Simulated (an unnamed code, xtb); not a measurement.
# Isomers of C3H11GaOSi in order of energy

3 gas-phase structures of C3H11GaOSi, from a drawn sample of its isomers (lower ones may exist). Each was relaxed with GFN2-xTB; where two conformers were screened, the lower at r2SCAN-D4/def2-SVP is listed:

A. `C[CH2][GaH][O][SiH2]C`, a singlet
B. `CC[Si@H](C)[O][GaH2]`, a singlet
C. `CC[CH2][GaH][O][SiH3]`, a singlet

Task: Make a reasoned guess at their ranking by r2SCAN-D4/def2-SVP single-point energy.

Result: Calculated order at r2SCAN-D4/def2-SVP: B (0.0), A (3.4), C (13.2) kcal/mol.

Energies above the lowest of each column, in kcal/mol; the last columns are at PBE0-D3(BJ)/def2-SVP geometries:

```json
{"structure": "B", "GFN2-xTB": "7.7", "HF/STO-3G": "0.0", "r2SCAN-D4/def2-SVP": "0.0", "PBE0-D3(BJ)/def2-SVP": "0.0", "CCSD(T)/def2-SVP + ΔMP2/def2-TZVPP": "0.0"}
{"structure": "A", "GFN2-xTB": "8.9", "HF/STO-3G": "13.1", "r2SCAN-D4/def2-SVP": "3.4", "PBE0-D3(BJ)/def2-SVP": "3.0", "CCSD(T)/def2-SVP + ΔMP2/def2-TZVPP": "2.3"}
{"structure": "C", "GFN2-xTB": "0.0", "HF/STO-3G": "25.5", "r2SCAN-D4/def2-SVP": "13.2", "PBE0-D3(BJ)/def2-SVP": "12.2", "CCSD(T)/def2-SVP + ΔMP2/def2-TZVPP": "11.8"}
```

CCSD(T)/def2-SVP + ΔMP2/def2-TZVPP puts B lowest; GFN2-xTB picks C. Some further structures that were screened fall inside this span and aren't listed. Flexible structures stand in one conformer each, not always the lowest. ΔMP2 is the change of the MP2 energy from the smaller to the larger basis.

Programs: unnamed code, xtb 6.7.1.

Wall times with 17 atoms in the input: unnamed code (15 runs), 0.36 s to 3 min each. They ran on 4 threads of Arm Neoverse V1. Each time covers all that its run computed. The hosts were shared, and the unnamed code was a development build.
